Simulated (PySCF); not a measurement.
**How methods differ on the ionisation energy of Am**

Am [Rn] 5f7 7s2 (8S) → Am⁺ [Rn] 5f7 7s1 (9S), as a difference of total energies. All numbers are calculated (PySCF 2.14, scalar relativity by spin-free X2C-1e, in cc-pVDZ-X2C (9s8p6d4f1g, 100 functions)). Correlated levels: valence: [Xe] 4f14 5d10 frozen; valence and next inner shell: [Kr] 4d10 4f14 frozen. The calculations carry no spin-orbit coupling.

Order these methods by the ionisation energy they give, lowest first.
A. PBE
B. SCS-MP2 (valence)
C. MP2 (valence)
D. r2SCAN

D (5.462 eV), C (5.795 eV), A (5.826 eV), B (5.865 eV).

Errors of the correlated levels include the incompleteness of this basis and the frozen core.

For comparison: 5.974 eV (measured; NIST Atomic Spectra Database, ionization energies).
